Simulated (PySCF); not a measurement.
An unknown gives this computed stick spectrum. Method: PySCF, TDDFT CAM-B3LYP/def2-SVPD, vertical, gas phase, core orbitals frozen in the response. Geometries: PBE0-D3(BJ)/def2-SVP, one conformer each. Relativistic effects are left out although some hold elements past zinc.

```csv
state,λ (nm),f
S1,142.8,0.0006
S2,141.0,0.030
S3,137.4,0.0000
S4,135.5,0.0000
S5,134.4,0.0093
S6,132.7,0.0000
```

Orbital energies (eV): HOMO-3 -13.82, HOMO-2 -12.29, HOMO-1 -11.61, HOMO -11.20, LUMO 0.67, LUMO+1 0.70, LUMO+2 1.05.

Problem. Which structure fits?
A. `F[C](F)(F)[GeH2][C](F)(F)F`
B. `C#CC1=COC(CF)=CO1`
C. `O=C(F)c1ccc(O)cc1`
D. `F[C@@H]1CCCOC[C@H]1F`

Solution. A. Its S1, at 8.68 eV, is the highest among the candidates; the nearest of the others has S1 at 7.50 eV. S1 is HOMO→LUMO+2 (42%), HOMO-1→LUMO+1 (35%), HOMO→LUMO (16%). Löwdin shares by element: HOMO carbon 29%, germanium 20%, fluorine 11% or more (atoms not listed hold the other 41%); LUMO germanium 47%, hydrogen 29%, carbon 5% or more (atoms not listed hold the other 19%). At the same level the other candidates give, for their lowest levels:
- `F[C@@H]1CCCOC[C@H]1F`: 165 nm (f 0.014); 156 nm (f 0.037); 148 nm (f 0.041); 146 nm (f 0.014); 141 nm (f 0.006); HOMO -9.26, LUMO 1.17 eV
- `O=C(F)c1ccc(O)cc1`: 244 nm (f 0.001); 237 nm (f 0.332); 223 nm (f 0.000); 197 nm (f 0.264); 194 nm (f 0.000); T1 3.59 eV; HOMO -8.52, LUMO -0.68 eV
- `C#CC1=COC(CF)=CO1`: 329 nm (f 0.018); 259 nm (f 0.003); 222 nm (f 0.005); 209 nm (f 0.006); 208 nm (f 0.125); HOMO -7.11, LUMO -0.05 eV

The values belong to the conformer `[F:1][C:2]([F:3])([F:4])[GeH2:5][C:6]([F:7])([F:8])[F:9]`: F1–C2–Ge5–C6 -60°, C2–Ge5–C6–F7 -63°.
Triplets come from the Tamm–Dancoff approximation.

Cost: 4 timed runs behind this (TDDFT CAM-B3LYP/def2-SVPD; inputs of 11 to 19 atoms) took 68 s to 3.4 min of wall time each, on one thread of Arm Neoverse V1 (where recorded). Some hosts were shared with other jobs.
